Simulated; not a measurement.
Consider the cleavage of the Si–Si bond: `[AlH2][SiH2][SiH]1C[SiH2]1` + `[OH][AlH][SiH3]` → `[AlH2][SiH2][O][AlH][SiH3]` + `C1[SiH2][SiH2]1`.

Computed with an electronic-structure code on PBE0-D4/def2-TZVP structures; ΔE is electronic, products minus reactants. CBS: MP2 limit from def2 TZ/QZ plus the TZ coupled-cluster correction, frozen cores. Functionals use def2-TZVPP. B3LYP here is the variant with VWN-RPA as its local correlation; programs differ in this. Each species was taken in one conformer, which may not be the lowest. Close contacts that the SMILES don't draw, and that count in the energies: H···Al 1.99 Å in `[AlH2][SiH2][SiH]1C[SiH2]1`; H···Al 1.82 Å in `[AlH2][SiH2][O][AlH][SiH3]`.

```csv
level,ΔE (kJ/mol),difference from CCSD(T)/CBS
r2SCAN-D4,-112.5,-7.8
PBE0-D4,-101.4,3.3
B3LYP-D4,-100.1,4.6
ωB97M-V,-111.3,-6.6
B2PLYP,-102.7,2.0
PBE,-95.1,9.6
r2SCAN,-112.6,-7.9
PBE0,-100.8,3.9
B3LYP,-98.2,6.5
MP2/def2-TZVPP,-106.0,-1.3
SCS-MP2/def2-TZVPP,-108.0,-3.3
CCSD/def2-TZVPP,-103.9,0.8
MP2/def2-QZVPP,-107.3,-2.6
SCS-MP2/def2-QZVPP,-108.9,-4.2
HF/CBS(def2),-106.0,-1.3
MP2/CBS(def2),-107.0,-2.3
CCSD(T)/CBS,-104.7,0
```

Largest T1 diagnostic among the species: 0.015.

From PBE to PBE0 (25 % exact exchange), in def2-TZVPP and without D4, ΔE moves by −5.6 kJ/mol.

CCSD(T)/CBS has its own doubt, a few kJ/mol and more with outer-core shells, so smaller differences from it don't rank the levels.

Wall-clock times of runs on species here (8 to 14 atoms): PBE0-D4/def2-TZVPP single point (4 runs), 3 to 7 s each; B97M-V/def2-TZVPP single point (3 runs), 6.5 to 17 s each; PBE0-D4/def2-TZVP relaxation (4 runs), 18 to 51 s each; CCSD(T)/def2-TZVPP single point (4 runs), 29 s to 15 min each. They ran on 2 to 4 threads of various AMD EPYC and Arm Neoverse processors (where recorded). Some hosts were shared, and the program was a development build.
